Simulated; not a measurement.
Reactions of `C=CCN[SiH3]`.

Program: an electronic-structure code. Geometries: PBE0-D4/def2-TZVP. ΔE: electronic, gas phase. CCSD(T)/CBS adds triple-zeta CCSD(T) − MP2 to the extrapolated MP2 energy (def2 sets, frozen cores). This one scheme is used for every species. DFT in def2-TZVPP. B3LYP here is the variant with VWN-RPA as its local correlation; programs differ in this. No spin–orbit coupling; open shells (•) take unrestricted orbitals. Elements past krypton have def2 core potentials. For Br, Ga, Ge, Se, Sn outer-core shells are correlated without core-valence functions, which leaves a few kJ/mol of doubt a bond. Scalar relativity is left out up to krypton. One conformer a species, not always the lowest.

```csv
reaction,ωB97M-V (kJ/mol),B3LYP-D4 (kJ/mol)
`C=CCN[SiH3]` + `C=CS` → `C=CCSC=C` + `N[SiH3]`,-36,-35
`C=CCN[SiH3]` → `C=C([SiH3])NC`,56,52
`C=CCN[SiH3]` + `[OH][Ga]([OH])[Br]` → `[OH][Ga]([Br])[O][SiH3]` + `C=CCN`,-45,-46
`C=CCN[SiH3]` + `[NH2][Sn][OH]` → `[NH2][Sn][O][SiH3]` + `C=CCN`,-57,-58
`C=CCN[SiH3]` → `C=CCN` + `[SiH2]`,283,285
`C=CCN[SiH3]` + `[GeH3][SeH]` → `C=C[Se][GeH3]` + `CN[SiH3]`,18,13
`C=CCN[SiH3]` + `C=C[SiH](C)O` → `C=C[SiH](C)O[SiH3]` + `C=CCN`,-55,-57
`C=CCN[SiH3]` + H–F → `FCN[SiH3]` + `C=C`,14,13
`C=CCN[SiH3]` + `CC(=O)O` → `C=CCOC(C)=O` + `N[SiH3]`,4,5
`C=CCN[SiH3]` → `C=CC[NH]`• + `[SiH3]`•,426,404
```

Q: Give the CCSD(T)/CBS values in the same order. (An estimate is asked.)

A: The calculation gave: -39, 60, -48, -60, 287, 15, -57, 27, 4, 429 kJ/mol.

Largest T1 diagnostic: 0.017, for `[NH2][Sn][OH]`.

Wall-clock times of runs on species here (2 to 16 atoms): PBE0-D4/def2-TZVPP single point (23 runs), 0.15 to 8.5 s each on 2 to 4 threads, plus one NVIDIA H100 GPU for 3 of the runs; PBE0-D4/def2-TZVP vibrational analysis (20 runs), 0.9 s to 7.6 min each on 2 to 4 threads, plus one NVIDIA H100 GPU for 2 of the runs. They ran on various AMD EPYC, Arm Neoverse and Intel Xeon processors (where recorded). Some hosts and some GPUs were shared with other jobs. The program was a development build.
